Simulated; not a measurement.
Breaking the Ga1–H2 bond in FGaH4O (SMILES O.[F][GaH2]) (multiplicity 1 held, fragments rigid). Energies count from the point at 1.557 Å.
Geometry at that point (charge 0, multiplicity 1):
```xyz
7

Ga     0.3546    -0.4193    -0.0457
H      0.6278    -1.1926     1.2783
H      1.2666    -0.1870    -1.2956
F     -1.4140    -0.2832    -0.4327
O      0.0384     1.6280     0.6115
H     -0.9085     1.5997     0.3859
H      0.4416     2.3020     0.0500
```

Active spaces are followed from a long bond inwards. Curves can end on different states.

Cores are frozen in the correlated methods. Filled d and f shells under p-block atoms count as core.

The values were computed with an electronic-structure code (Gaussian orbitals).

Q: Predict the energy at R = 4.984 Å from CASSCF(2,2)/cc-pVDZ.

A: 77.0 kcal/mol

Q: Predict the energy at R = 4.984 Å from FIC-NEVPT4(SD) on CASSCF(2,2)/cc-pVDZ.

A: 83.7 kcal/mol

Q: Give the energy at R = 4.984 Å at the level FIC-MRCISD+Q on CASSCF(2,2)/cc-pVDZ.

A: 84.3 kcal/mol

The program is a quantum-chemistry and plane-wave code.
